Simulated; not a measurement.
Species: the holmium ion Ho3+. Configuration: [Xe] 4f10. Method: scalar-relativistic Kohn-Sham, LB94 model potential, spin-polarised, spherical densities, finite nucleus; open shells are filled with parallel spins first (spin-orbit coupling, left out, can overturn this in heavy ions); Fermi nuclear charge, rms radius 5.2022 fm; computed with a radial shooting solver on a logarithmic mesh with Libxc functionals.

X-ray form factor f0, the Fourier transform of the density (f0(0) = 64):

sin(theta)/lambda (1/angstrom)  f0 (electrons)
0.05                                    63.393
0.1                                     61.666
0.15                                    59.067
0.2                                     55.919
0.25                                    52.542
0.3                                     49.181
0.4                                     43.052
0.5                                     37.937
0.6                                     33.679
0.8                                     26.985
1                                       22.205
1.25                                    18.337
1.5                                     15.892
2                                       12.352

Timing: the calculation behind this needed 0.25 s of wall time on one thread (processor not recorded).
